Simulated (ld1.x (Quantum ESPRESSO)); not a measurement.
# Logarithmic derivatives: thorium, RRKJ

ld1.x (Quantum ESPRESSO) 7.5 input, shortened:

```
&input
   title='Th', zed=90., rel=2, dft='REVPBE', iswitch=3,
   config='[Rn] 5f0 6d1 7s0 7p0', rel_dist='average'
 /
 &inputp
   pseudotype=2, tm=.false., rho0=0.02, lloc=1,
   nlcc=.true., rcore=1.30
 /
4
6S  1  0   2.00   0.00  2.45  2.45  0.0
6D  3  2   1.00   0.00  3.20  3.20  0.0
5F  4  3   0.00   0.00  1.35  1.35  0.0
6P  2  1   6.00   0.00  1.85  1.85  0.0
 &test
   configts(1)='5f0 6s2 6p6 6d1 7s0 7p0'
 /
```

Open shells are filled in proportion to 2j + 1 (rel_dist='average').

The phase is arctan(r·u′/u) with u = r·R(r), unwrapped; energies in Ry, scanned from -7 to 5 Ry. A pole is an energy at which the radial function vanishes at the test radius. The pseudo phase is shifted by a multiple of π to meet the all-electron one at the reference energy, and phase errors are pseudo minus all-electron; the curves can meet again beyond the range given. Levels narrower than the energy grid can be missing from the lists of poles.

**Question.** For each channel, where are the poles, and over which energies does the pseudopotential scatter like the atom?

**Answer.**

| channel | radius (bohr) | reference energy (Ry) | poles, all-electron | poles, pseudo | unbroken range about the reference energy with phases within 0.05 rad | phase error 1 Ry above the reference energy (rad) |
| --- | --- | --- | --- | --- | --- | --- |
| s | 3.51 | -4.98 | -4.97, -0.26 | -4.97, -0.49, 4.09 | below -2.1 | -0.000 |
| p1/2 | 3.51 | -3.76 | -3.71, 0.59 | -3.26, 0.89 | not even at the reference energy | -3.088 |
| p3/2 | 3.51 | -3.16 | -3.07, 1.23 | -3.26, 0.89 | not even at the reference energy | -0.034 |
| d3/2 | 3.51 | -1.71 | -1.30, 3.00 | -1.31, 2.72 | below 0.2 | -0.003 |
| d5/2 | 3.51 | -1.65 | -1.20, 3.17 | -1.20, 2.81 | below 0.3 | -0.003 |
| f5/2 | 3.51 | -1.91 | -1.87, 1.21 | -1.87, 1.34 | below -0.5 | +0.007 |
| f7/2 | 3.51 | -1.86 | -1.81, 1.25 | -1.81, 1.39 | below -0.5 | +0.007 |

A Bessel basis up to 400 Ry misses an occupied level by 0.27 Ry, so cutoffs and ghosts were not judged. The potential misses its own reference levels by up to 5.8 eV, so it is not fit for use.

Phases in the p1/2 channel:

```csv
E (Ry),all-electron,pseudo
-7.00,1.443,-1.698
-6.48,1.436,-1.706
-5.96,1.427,-1.715
-5.44,1.415,-1.726
-4.92,1.399,-1.742
-4.40,1.371,-1.765
-3.88,1.174,-1.815
-3.36,-1.749,-4.277
-2.84,-1.812,-4.896
-2.32,-1.894,-4.980
-1.80,-2.078,-5.108
-1.28,-2.877,-5.498
-0.76,-4.252,-6.994
-0.24,-4.559,-7.602
0.28,-4.670,-7.763
0.80,-4.737,-7.843
1.32,-4.791,-7.901
1.84,-4.854,-7.958
2.36,-4.955,-8.039
2.88,-5.230,-8.223
3.40,-6.668,-9.264
3.92,-7.509,-10.605
4.44,-7.682,-10.822
4.96,-7.755,-10.903
```

Time and hardware: the run behind this took 3.3 s of wall time on one thread (processor not recorded).
